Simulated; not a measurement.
Born–Oppenheimer molecular dynamics of C$_{2}$H$_{6}$BF$_{2}$N (12 atoms, charge 0, multiplicity 1). It starts at the highest image of a converged band. Of that band: Neighbouring images differ by up to 2.1 eV, so the band resolves the path poorly. A vibrational analysis at the climbing image gives one clearly imaginary mode, 678i cm⁻¹: a first-order saddle point.

Method: RKS B3LYP-D4/def2-SVP.

* ensemble: NVE (velocity Verlet)
* time step: 0.5 fs
* steps asked: 200
* starting velocities drawn for: 100 K
* seed: 2575

First frame:

```xyz
12
Properties=species:S:1:pos:R:3
B 0.122 0.342 1.280
N 0.571 -0.081 -0.236
C 0.047 0.686 -1.358
C 0.000 -1.228 0.092
H -0.715 -0.644 1.579
F 1.164 0.332 2.152
F -0.628 1.481 1.190
H -0.904 0.274 -1.746
H -0.122 1.724 -1.044
H 0.784 0.686 -2.176
H 0.541 -1.933 0.733
H -0.861 -1.640 -0.466
```

(1) How far do the bonds stretch over the last three quarters of this one trajectory? (Pairs bonded in most of those frames.)

## Answers

(1) 
```json
{"bond": "B1–N2", "mean (Å)": "1.442", "spread (Å)": "0.041", "shortest": "1.36", "longest": "1.50"}
{"bond": "B1–F6", "mean (Å)": "1.351", "spread (Å)": "0.035", "shortest": "1.30", "longest": "1.42"}
{"bond": "B1–F7", "mean (Å)": "1.367", "spread (Å)": "0.054", "shortest": "1.27", "longest": "1.49"}
{"bond": "N2–C3", "mean (Å)": "1.466", "spread (Å)": "0.055", "shortest": "1.38", "longest": "1.59"}
{"bond": "N2–C4", "mean (Å)": "1.511", "spread (Å)": "0.072", "shortest": "1.38", "longest": "1.64"}
{"bond": "C3–H8", "mean (Å)": "1.111", "spread (Å)": "0.024", "shortest": "1.07", "longest": "1.15"}
{"bond": "C3–H9", "mean (Å)": "1.103", "spread (Å)": "0.008", "shortest": "1.09", "longest": "1.12"}
{"bond": "C3–H10", "mean (Å)": "1.104", "spread (Å)": "0.009", "shortest": "1.08", "longest": "1.12"}
{"bond": "C4–H5", "mean (Å)": "1.120", "spread (Å)": "0.064", "shortest": "1.01", "longest": "1.21"}
{"bond": "C4–H11", "mean (Å)": "1.106", "spread (Å)": "0.012", "shortest": "1.08", "longest": "1.13"}
{"bond": "C4–H12", "mean (Å)": "1.111", "spread (Å)": "0.011", "shortest": "1.09", "longest": "1.13"}
```

Mean temperature of the second half: 1240 K. The conserved energy stayed within 0.26 meV per atom of its start (net change -0.17 meV per atom), so the integration is sound. The kinetic energy rose, since the run started high on the potential surface and went downhill. A run of 0.1 ps of so small a system gives no equilibrium averages. The orbitals stay closed-shell, which can raise the energy where a bond breaks towards radicals; this wasn't checked here.

Time of the run: 6.2 min on 2 threads of Intel(R) Xeon(R) 6975P-C (Granite Rapids), with other jobs on the host, peak memory 0.28 GiB.
